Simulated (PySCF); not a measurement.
Work out the structure from these simulated measurements.

Formula: C9H11P.

| Property | Result |
| --- | --- |
| 13C NMR | chemical shifts (computed TMS as zero) by class: 191.4 (1 C), 165.7 (1 C), 143.9 (1 C), 138.5 (1 C), 136.7 (1 C), 26.4 (1 C), 25.7 (1 C), 22.7 (2 C) ppm [GIAO PBE0/pcSseg-1] |
| NMR, other nuclei | isotropic shieldings of nuclei other than C and H, by class: 129 (1 P) ppm [GIAO PBE0/pcSseg-1] |
| Dipole | 1.92 D [PBE0/pcSseg-1] |
| 1H NMR | chemical shifts (computed TMS as zero) by class: 9.04 (1 H), 7.90 (1 H), 7.76 (1 H), 2.62 (3 H), 1.92 (1 H), 1.40 (2 H), 1.02 (2 H) ppm [GIAO PBE0/pcSseg-1] |
| Rotational structure | rotational constants A, B, C: 2.245, 0.817, 0.631 GHz [GFN2-xTB] |

The electronic properties come from PySCF, for the isolated species, density fitting. Levels stand in brackets. The structure is a single GFN2-xTB conformer in the gas phase; no vibrational or solvent corrections. NMR values are class means; diastereotopic atoms form classes of their own.

**Question.** Propose a structure and show how it fits.

**Answer.** Numbering: `[CH3:1][c:2]1[cH:3][cH:4][p:5][c:6]([CH:7]2[CH2:8][CH2:9]2)[cH:10]1`. 9 carbons fall into 8 classes; from least to most shielded: substituted aromatic carbon [C6] (191.4 ppm), aromatic CH carbon [C4] (165.7 ppm), substituted aromatic carbon [C2] (143.9 ppm), aromatic CH carbon [C10] (138.5 ppm), aromatic CH carbon [C3] (136.7 ppm), benzylic-type carbon [C1] (26.4 ppm), benzylic-type carbon [C7] (25.7 ppm), three-membered-ring carbon [C8/C9] (22.7 ppm, 2 C). Hydrogen classes from least to most shielded: 1 H on an aromatic CH carbon, C4 (9.04 ppm), 1 H on an aromatic CH carbon, C10 (7.90 ppm), 1 H on an aromatic CH carbon, C3 (7.76 ppm), 3 H on a benzylic-type carbon, C1 (2.62 ppm, a mean of values up to 0.6 ppm apart in this geometry), 1 H on a benzylic-type carbon, C7 (1.92 ppm), 2 H on 2 three-membered-ring carbons, C8/C9 (1.40 ppm), 2 H on 2 three-membered-ring carbons, C8/C9 (1.02 ppm). The other shieldings belong to: 129 ppm, phosphorus bonded to 2 C [P5]. By its constants the optimised geometry is an asymmetric top. Structure: `Cc1ccpc(C2CC2)c1`. Computed isomers that give other values at the same levels: `c1ccc(C2CPC2)cc1` (13C chemical shifts (computed TMS as zero) by class: 153.6 (1 C), 134.2 (2 C), 132.4 (1 C), 132.1 (2 C), 52.6 (1 C), 27.3 (2 C) ppm); `C=CPc1cccc(C)c1` (13C chemical shifts (computed TMS as zero) by class: 148.8 (1 C), 143.7 (1 C), 143.6 (1 C), 137.7 (1 C), 135.6 (1 C), 134.8 (1 C), 133.4 (1 C), 126.3 (1 C), 24.1 (1 C) ppm); `C/C=P/c1ccccc1C` (13C chemical shifts (computed TMS as zero) by class: 206.9 (1 C), 153.4 (1 C), 145.5 (1 C), 137.7 (1 C), 135.0 (1 C), 133.4 (1 C), 131.8 (1 C), 26.4 (1 C), 24.7 (1 C) ppm). The assignments are read from this structure; whether some other isomer fits the data as well wasn't checked.

Shape of the structure used: `[CH3:1][c:2]1[cH:3][cH:4][p:5][c:6]([CH:7]2[CH2:8][CH2:9]2)[cH:10]1`: P5–C6–C7–C8 35°.

Cost: 4 timed runs behind this (PBE0/pcSseg-1 NMR shielding; inputs of 21 atoms) needed 1.9 to 2.9 min of wall time each, on one thread (processor not recorded).
